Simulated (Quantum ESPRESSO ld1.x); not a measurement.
Species: Md49+. Configuration: [Kr] 4d10 4f6. All-electron calculation, Dirac Kohn-Sham, relativistic LDA (MacDonald-Vosko exchange, VWN5 correlation), spin-unpolarised, spherical densities, point nucleus; open shells fill j = l - 1/2 first. Program: ld1.x of Quantum ESPRESSO 7.5.

Unscreened Slater integrals over Kohn-Sham orbitals (hartree). Large and small components are both included. Empty in this configuration: 4f7/2.

| integral | value |
|---|---|
| F0(4f5/2,4f5/2) | 3.4076 |
| F2(4f5/2,4f5/2) | 1.8209 |
| F4(4f5/2,4f5/2) | 1.1926 |
| F0(4f5/2,4d5/2) | 3.1957 |
| F2(4f5/2,4d5/2) | 1.5732 |
| F4(4f5/2,4d5/2) | 1.0151 |
| G1(4f5/2,4d5/2) | 1.5472 |
| G3(4f5/2,4d5/2) | 1.0803 |
| G5(4f5/2,4d5/2) | 0.79744 |
| F0(4f5/2,4d3/2) | 3.2516 |
| F2(4f5/2,4d3/2) | 1.6130 |
| G1(4f5/2,4d3/2) | 1.6486 |
| G3(4f5/2,4d3/2) | 1.1397 |
| F0(4f5/2,4p3/2) | 3.1760 |
| F2(4f5/2,4p3/2) | 1.5717 |
| G2(4f5/2,4p3/2) | 1.1836 |
| G4(4f5/2,4p3/2) | 0.87967 |
| F0(4f5/2,4f7/2) | 3.3825 |
| F2(4f5/2,4f7/2) | 1.8112 |
| F4(4f5/2,4f7/2) | 1.1872 |
| G2(4f5/2,4f7/2) | 1.7855 |
| G4(4f5/2,4f7/2) | 1.1711 |
| G6(4f5/2,4f7/2) | 0.85882 |
| F0(4d5/2,4d5/2) | 3.0758 |
| F2(4d5/2,4d5/2) | 1.5613 |
| F4(4d5/2,4d5/2) | 1.0615 |
| F0(4d5/2,4d3/2) | 3.1229 |
| F2(4d5/2,4d3/2) | 1.5788 |
| G2(4d5/2,4d3/2) | 1.5619 |
| G4(4d5/2,4d3/2) | 1.0626 |
| F0(4d5/2,4p3/2) | 3.0573 |
| F2(4d5/2,4p3/2) | 1.5557 |
| G1(4d5/2,4p3/2) | 1.9174 |
| G3(4d5/2,4p3/2) | 1.2308 |
| F0(4d5/2,4f7/2) | 3.1755 |
| F2(4d5/2,4f7/2) | 1.5749 |
| F4(4d5/2,4f7/2) | 1.0200 |
| G1(4d5/2,4f7/2) | 1.5713 |
| G3(4d5/2,4f7/2) | 1.0965 |
| G5(4d5/2,4f7/2) | 0.80936 |
| F0(4d3/2,4d3/2) | 3.1733 |
| F2(4d3/2,4d3/2) | 1.6020 |
| F0(4d3/2,4p3/2) | 3.1027 |
| F2(4d3/2,4p3/2) | 1.5685 |
| G1(4d3/2,4p3/2) | 1.8931 |
| G3(4d3/2,4p3/2) | 1.2211 |
| F0(4d3/2,4f7/2) | 3.2302 |
| F2(4d3/2,4f7/2) | 1.6132 |
| G3(4d3/2,4f7/2) | 1.1385 |
| G5(4d3/2,4f7/2) | 0.83663 |
| F0(4p3/2,4p3/2) | 3.0487 |
| F2(4p3/2,4p3/2) | 1.5752 |
| F0(4p3/2,4f7/2) | 3.1567 |
| F2(4p3/2,4f7/2) | 1.5744 |
| G2(4p3/2,4f7/2) | 1.2011 |
| G4(4p3/2,4f7/2) | 0.89162 |
| F0(4f7/2,4f7/2) | 3.3581 |
| F2(4f7/2,4f7/2) | 1.8025 |
| F4(4f7/2,4f7/2) | 1.1826 |
| F6(4f7/2,4f7/2) | 0.86735 |

Run time: the calculation behind this took 0.76 s of wall time on one thread of Intel Xeon at 2.6 GHz. The host was shared, so the time is rough.
